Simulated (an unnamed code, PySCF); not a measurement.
System: dimethoxyborane, C₂H₇BO₂, charge 0, multiplicity 1. SMILES: O(C)BOC
Structure (B3LYP-D3(BJ)/def2-TZVP (unnamed code) minimum search):
```xyz
12

B      0.1629     0.7393     0.2257
O      0.7528    -0.4510    -0.0634
C      2.1594    -0.6318     0.0074
O     -1.1821     0.8705     0.1461
C     -2.0056    -0.2281    -0.2401
H      0.8032     1.6932     0.5545
H      2.6654     0.2863     0.3142
H      2.5289    -0.9350    -0.9732
H      2.3807    -1.4214     0.7269
H     -1.7481    -0.5755    -1.2423
H     -1.8962    -1.0615     0.4562
H     -3.0366     0.1207    -0.2301
```
Charge 0, spin multiplicity 1.

PBE beside other levels, property by property. Cores are frozen in the correlated levels unless marked. UHF or UKS for open shells. No spin-orbit coupling. Non-relativistic. Basis-set limits of correlation are two-point, X^-3; Hartree-Fock from the larger set. [CCSD(T)-MP2]/basis is that difference in the basis named. Rows marked 298 K are enthalpies with B3LYP-D3(BJ) harmonic zero-point and thermal terms. Atomisation energies are electronic, to ground-state atoms; the column to compare with has the core term from cc-pwCVTZ added, other frozen-core levels have none. Frequencies are from the unnamed code or PySCF. The coupled-cluster column (unnamed code) is a level with limits of its own: RI-MP2/CBS(cc-pVTZ,cc-pVQZ)+[CCSD(T)-MP2]/cc-pVTZ.

| property | r2SCAN-D4/def2-TZVPD (unnamed code + dftd4) | wB97M-V/def2-TZVPD (unnamed code) | CCSD(T)/cc-pVTZ (unnamed code) | coupled cluster |
|---|---|---|---|---|
| B-O bond dissociation enthalpy, 298 K, to [BH]OC + C[O] (kcal/mol) | 127.9 | 136.4 | 136.4 | 138.8 |
| atomisation energy (kcal/mol) | 1153.0 | 1152.3 | 1122.9 | 1154.3 |
| C-O bond dissociation enthalpy, 298 K, to COB[O] + [CH3] (CH3) (kcal/mol) | 79.8 | 88.6 | 87.5 | 90.4 |
| proton affinity at O, enthalpy at 298 K, to COB[OH+]C (kcal/mol) | 182.4 | 180.5 | 185.0 | 183.4 |
| C-H bond dissociation enthalpy, 298 K, to [CH2]OBOC + H atom (kcal/mol) | 91.8 | 96.6 | 97.0 | 98.6 |
| B-H bond dissociation enthalpy, 298 K, to CO[B]OC + H atom (kcal/mol) | 101.6 | 108.4 | 106.8 | 108.2 |

Q: What does PBE/def2-TZVPD (unnamed code) give for each property, and on which side of coupled cluster does it fall?

A: 
- B-O bond dissociation enthalpy, 298 K, to [BH]OC + C[O]: PBE lies 10.3 kcal/mol below coupled cluster; PBE gives 128.5 kcal/mol.
- atomisation energy: PBE lies 13.5 kcal/mol above coupled cluster; PBE gives 1167.8 kcal/mol.
- C-O bond dissociation enthalpy, 298 K, to COB[O] + [CH3] (CH3): PBE lies 6.0 kcal/mol below coupled cluster; PBE gives 84.4 kcal/mol.
- proton affinity at O, enthalpy at 298 K, to COB[OH+]C: PBE lies 2.2 kcal/mol below coupled cluster; PBE gives 181.2 kcal/mol.
- C-H bond dissociation enthalpy, 298 K, to [CH2]OBOC + H atom: PBE lies 6.4 kcal/mol below coupled cluster; PBE gives 92.2 kcal/mol.
- B-H bond dissociation enthalpy, 298 K, to CO[B]OC + H atom: PBE lies 7.0 kcal/mol below coupled cluster; PBE gives 101.2 kcal/mol.
